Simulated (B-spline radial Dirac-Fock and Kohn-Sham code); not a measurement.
Compton profile of Am⁶⁴⁺

System: Am⁶⁴⁺ in the configuration [Ar] 3d10 4s2 4p1.

Calculated with a radial atomic solver, using the impulse approximation on Dirac-Fock densities. pz is in atomic units of momentum; subshell profiles are per electron, for a selection of subshells; open shells are spread over both j values by their weights.

```tsv
pz	J total	J 2p1/2	J 3p1/2	J 4p3/2
0	0.9300	0.0121	0.0315	0.0617
0.5	0.9274	0.0121	0.0315	0.0617
0.6	0.9262	0.0121	0.0315	0.0617
0.8	0.9233	0.0121	0.0315	0.0617
1	0.9196	0.0121	0.0315	0.0616
1.2	0.9152	0.0121	0.0315	0.0616
1.4	0.9100	0.0121	0.0315	0.0615
1.6	0.9041	0.0121	0.0315	0.0614
1.8	0.8976	0.0121	0.0315	0.0612
2	0.8905	0.0121	0.0315	0.0610
2.5	0.8706	0.0121	0.0314	0.0600
3	0.8481	0.0121	0.0314	0.0585
4	0.7991	0.0121	0.0312	0.0533
5	0.7497	0.0121	0.0307	0.0455
7	0.6631	0.0121	0.0290	0.0266
10	0.5601	0.0120	0.0241	0.00933
15	0.3930	0.0115	0.0130	0.00668
20	0.2573	0.0106	0.00518	0.00340
30	0.1175	0.00793	0.00126	0.000551
40	0.05941	0.00518	0.00117	0.000492
60	0.02033	0.00188	0.000589	0.000169
100	0.005055	0.000279	8.89e-05	1.32e-05
```

J(0) = 0.9300. The 4s1/2 subshell gives the largest part, 19 %.

Mean momentum ⟨p⟩ by subshell (a.u.): 1s1/2 119, 2s1/2 42.2, 2p1/2 54.6, 2p3/2 43.0, 3s1/2 21.4, 3p1/2 25.3, 3p3/2 21.9, 3d3/2 26.2, 3d5/2 25.2, 4s1/2 13.3, 4p1/2 15.0, 4p3/2 13.7.
